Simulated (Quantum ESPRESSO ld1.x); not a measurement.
Values are calculated unless marked as measured or tabulated.
All-electron atom: the polonium ion Po+ in [Hg] 6p3 (the NIST ground configuration).

Level of theory: Dirac Kohn-Sham, relativistic LDA (MacDonald-Vosko exchange, VWN5 correlation), spin-unpolarised, spherical densities, point nucleus; open shells fill j = l - 1/2 first (ld1.x of Quantum ESPRESSO 7.5).

Energy parts (eV):
total: -603748
kinetic: 706603
electron-nucleus: -1531945
Hartree: 231009
exchange-correlation: -9414

Orbitals (lengths in bohr, moments of r in powers of bohr; r(max) is where P^2 peaks):
1s1/2: occ. 2; eigenvalue (eV) -92430.2; r(max) 0.009521; <r^2> 0.0003384; <r> 0.01560; small-component weight 1.03e-01
2s1/2: occ. 2; eigenvalue (eV) -16691.4; r(max) 0.05571; <r^2> 0.005057; <r> 0.06492; small-component weight 2.38e-02
2p1/2: occ. 2; eigenvalue (eV) -16052.3; r(max) 0.04059; <r^2> 0.003545; <r> 0.05314; small-component weight 2.39e-02
2p3/2: occ. 4; eigenvalue (eV) -13630.6; r(max) 0.04850; <r^2> 0.004720; <r> 0.06226; small-component weight 2.09e-02
3s1/2: occ. 2; eigenvalue (eV) -4058.74; r(max) 0.1567; <r^2> 0.03271; <r> 0.1687; small-component weight 8.05e-03
3p1/2: occ. 2; eigenvalue (eV) -3768.55; r(max) 0.1457; <r^2> 0.02963; <r> 0.1592; small-component weight 8.00e-03
3p3/2: occ. 4; eigenvalue (eV) -3223.79; r(max) 0.1617; <r^2> 0.03590; <r> 0.1758; small-component weight 7.12e-03
3d3/2: occ. 4; eigenvalue (eV) -2748.91; r(max) 0.1251; <r^2> 0.02724; <r> 0.1524; small-component weight 7.02e-03
3d5/2: occ. 6; eigenvalue (eV) -2633.19; r(max) 0.1294; <r^2> 0.02894; <r> 0.1574; small-component weight 6.78e-03
4s1/2: occ. 2; eigenvalue (eV) -949.022; r(max) 0.3511; <r^2> 0.1556; <r> 0.3711; small-component weight 2.81e-03
4p1/2: occ. 2; eigenvalue (eV) -822.048; r(max) 0.3481; <r^2> 0.1571; <r> 0.3714; small-component weight 2.71e-03
4p3/2: occ. 4; eigenvalue (eV) -686.560; r(max) 0.3802; <r^2> 0.1876; <r> 0.4063; small-component weight 2.37e-03
4d3/2: occ. 4; eigenvalue (eV) -479.910; r(max) 0.3701; <r^2> 0.1927; <r> 0.4085; small-component weight 2.17e-03
4d5/2: occ. 6; eigenvalue (eV) -454.493; r(max) 0.3798; <r^2> 0.2031; <r> 0.4196; small-component weight 2.08e-03
4f5/2: occ. 6; eigenvalue (eV) -184.423; r(max) 0.3320; <r^2> 0.2162; <r> 0.4261; small-component weight 1.73e-03
4f7/2: occ. 8; eigenvalue (eV) -178.449; r(max) 0.3365; <r^2> 0.2223; <r> 0.4322; small-component weight 1.70e-03
5s1/2: occ. 2; eigenvalue (eV) -178.468; r(max) 0.7551; <r^2> 0.7372; <r> 0.8112; small-component weight 7.92e-04
5p1/2: occ. 2; eigenvalue (eV) -133.547; r(max) 0.7875; <r^2> 0.8338; <r> 0.8603; small-component weight 7.04e-04
5p3/2: occ. 4; eigenvalue (eV) -106.437; r(max) 0.8630; <r^2> 1.013; <r> 0.9483; small-component weight 5.93e-04
5d3/2: occ. 4; eigenvalue (eV) -43.1104; r(max) 0.9825; <r^2> 1.532; <r> 1.153; small-component weight 4.03e-04
5d5/2: occ. 6; eigenvalue (eV) -39.6585; r(max) 1.012; <r^2> 1.642; <r> 1.193; small-component weight 3.79e-04
5f5/2: occ. 0; eigenvalue (eV) -0.9401; r(max) 12.41; <r^2> 239.6; <r> 14.35; small-component weight 1.68e-06
5f7/2: occ. 0; eigenvalue (eV) -0.9399; r(max) 12.42; <r^2> 239.8; <r> 14.36; small-component weight 1.67e-06
6s1/2: occ. 2; eigenvalue (eV) -24.5734; r(max) 1.783; <r^2> 4.627; <r> 2.028; small-component weight 1.37e-04
6p1/2: occ. 2; eigenvalue (eV) -14.8365; r(max) 2.061; <r^2> 6.663; <r> 2.422; small-component weight 9.37e-05
6p3/2: occ. 1; eigenvalue (eV) -12.0637; r(max) 2.324; <r^2> 8.477; <r> 2.733; small-component weight 7.28e-05
7s1/2: occ. 0; eigenvalue (eV) -5.0268; r(max) 4.677; <r^2> 30.59; <r> 5.222; small-component weight 2.31e-05

The highest occupied level is 6p3/2 at -12.064 eV. Summed over all electrons, <r^2> = 61.26 bohr^2, which gives a Langevin (diamagnetic) susceptibility term of -48.5 x 10^-6 cm^3/mol. For comparison, the ionisation energy in NIST's Atomic Spectra Database is 19 eV (semi-empirical). In exact Kohn-Sham theory the highest level is minus the ionisation energy, but local and semilocal functionals leave it too shallow, through self-interaction and a potential that decays too fast; potentials with the right tail come closer.

Beside tabulated values, note that spin-unpolarised runs miss the spin-polarisation part of the exchange energy of open shells.

Run time: the run behind this took 0.97 s on one thread (processor not recorded).
